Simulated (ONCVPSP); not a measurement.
**How hard is this copper ONCV potential?**

* Element: copper (Cu)
* Generator: ONCVPSP 4.0.1
* Type: optimised norm-conserving Vanderbilt (ONCV)
* Functional: PBE
* Relativity: fully relativistic
* Frozen core: [Ne] 3s2
* Valence charge: 17
* Reference configuration: 3p6 3d10 4s1
* Partial waves: 4s: rc 1.95 bohr, ncon 3, nbas 7, qcut 3.2 1/bohr, 1 projector; 3p: rc 1.15 bohr, ncon 4, nbas 8, qcut 13.9 1/bohr, 2 projectors, debl 2 Ha; 3d: rc 1.55 bohr, ncon 4, nbas 9, qcut 11.8 1/bohr, 1 projector
* Local potential: polynomial inside 0.95 bohr (lpopt 5, dvloc0 0 Ha)
* Core correction: Teter function, fcfact 2.5, rcfact 1.45

Open shells are filled in proportion to 2j + 1.

In the p channel the program set the typed energies aside and used -2.619, 0.250 Ha (j = l + 1/2; the other j can differ).

Q: For each optimised wave give the share of its norm inside rc, the residual kinetic energy above qcut (Ha) and the cutoffs (Ha) for errors of 10, 1, 0.1 and 0.01 mHa per electron.

A:

| wave | norm inside rc | residual KE | 10 mHa | 1 mHa | 0.1 mHa | 0.01 mHa |
| --- | --- | --- | --- | --- | --- | --- |
| 4s | 0.215 | 6.9e-04 | 2.8 | 5.0 | 20.1 | 41.1 |
| 3p j=3/2 | 0.894 | 1.0e-08 | 37.4 | 48.9 | 59.4 | 68.9 |
| p projector 2 j=3/2 | 0.037 | 1.1e-09 | 26.0 | 37.4 | 48.2 | 57.6 |
| 3p j=1/2 | 0.901 | 1.0e-08 | 38.6 | 50.1 | 61.1 | 70.5 |
| p projector 2 j=1/2 | 0.036 | 9.5e-10 | 26.7 | 38.6 | 49.7 | 59.4 |
| 3d j=5/2 | 0.827 | 1.2e-05 | 40.7 | 48.1 | 54.6 | 112.9 |
| 3d j=3/2 | 0.832 | 1.0e-05 | 41.3 | 49.0 | 55.7 | 71.2 |

The occupied waves need 50 Ha and 61 Ha for 1 and 0.1 mHa. Note: ghosts flagged at negative energy: s at -127.0 eV; no localised positive-energy state flagged. A true bound ghost makes a file unfit for plane-wave use. 1 of 4 tests not solved or not reliable.

Time and hardware: the ONCVPSP run behind this needed 5.3 s (wall time) on one thread (processor not recorded).
